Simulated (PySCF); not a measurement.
**How methods differ on the ionisation energy of Es⁹¹⁺**

Es⁹¹⁺ [He] 2s2 2p4 (3P) → Es⁹²⁺ [He] 2s2 2p3 (4S), as a difference of total energies. Calculation: PySCF 2.14, in an uncontracted even-tempered set (15 s from 82 bohr⁻², ratio 2.5; 12 p from 110 bohr⁻², ratio 2.5; 5 d from 400 bohr⁻², ratio 2.7; 4 f from 610 bohr⁻², ratio 2.7); the spin-free X2C one-electron Hamiltonian (Gaussian nucleus). Correlated levels: nothing frozen; virtual orbitals above 40 to 60 times the deepest correlated orbital energy dropped. The calculations carry no spin-orbit coupling.

```tsv
method	ionisation energy (eV)
UHF	32239.9
LDA	32225.9
PBE	32244.4
PBE0	32243.7
r2SCAN	32249.4
MN15	32230.4
revPBE	32244.1
MP2 (all electrons)	32241.8
SCS-MP2 (all electrons)	32241.9
```

Spin-orbit coupling is strong in these open shells (close to jj coupling). The scalar numbers leave it out and a first-order estimate fails, so it can dominate the gap to the real levels.

For this ion Breit and QED terms and the two-electron picture change, all absent here, outweigh the differences among the correlated methods.

For comparison: 30700 ± 300 eV (theoretical estimate listed by NIST; NIST Atomic Spectra Database, ionization energies).
